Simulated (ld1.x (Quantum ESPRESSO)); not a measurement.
# Th (Z = 90): TM pseudisation with LDA (PZ), scalar-relativistic reference atom.

```json
{"Element": "thorium", "Generator": "ld1.x (Quantum ESPRESSO) 7.5", "Type": "norm-conserving Troullier–Martins (Kleinman–Bylander form)", "Functional": "LDA (PZ)", "Relativity": "scalar-relativistic", "Frozen core": "[Xe] 4f14 5d10", "Valence charge": "12", "Reference configuration": "5f0 6s2 6p6 6d2.5 7s1.5 7p0", "Partial waves": "6s (bound): rc 2.10 bohr; 6p (bound): rc 3.15 bohr; 6d (bound): rc 3.40 bohr; 5f (bound, empty): rc 0.40 bohr", "Local potential": "all-electron potential smoothed inside 2.45 bohr (lloc = -1)", "Core correction": "a·sin(br)/r model core, default radius (core density twice the valence density)"}
```

Occupied shells without a wave of their own: 7s. They enter only through the test configuration that unscreens the potential, and ld1.x also counts them in the model core charge.

All-electron outer shells of the reference configuration (LDA (PZ), scalar-relativistic, ld1.x):

```csv
shell,level (eV),outermost node (bohr),outermost maximum (bohr)
5p,-190.01,0.42,0.73
5d,-90.43,0.44,0.84
6s,-45.64,0.81,1.40
6p,-23.00,0.92,1.67
7s,-4.39,1.82,3.53
5f,-3.50,0.46,1.15
6d,-2.92,1.13,2.46
7p,-1.26,2.28,4.95
```

What the tests gave:

| Item | Value |
| --- | --- |
| Cutoffs needed | 35 Ry and 55 Ry (the cutoffs (Ry, on a coarse ladder) from which the occupation-weighted sum of valence levels, in a spherical-Bessel basis at the reference potential, stays within 10 and 1 mRy of its value at 400 Ry) |
| Ghost test | no extra level below or beside the all-electron valence levels (s, p, d, f tested) (spherical-Bessel basis up to 400 Ry, 20 bohr box) |
| Configuration tests | 1 of 9 tests not solved or not reliable; not counted: 5f1 6s2 6p6 6d1 7s2 7p0 (solver errors, printed error -4.9 eV) |

ld1.x takes every shell without a wave as core, so the model core holds the 7s electrons as well and exchange and correlation see them twice. This cancels in the reference configuration, but the file is broken for other ones, and its errors say nothing about a proper core correction. The 5f radius (0.40 bohr) lies inside the outermost node of the all-electron wave (0.46 bohr), which a nodeless pseudo-wave cannot match soundly.

Generation and tests took about 4.2 s on one core of a shared server CPU.
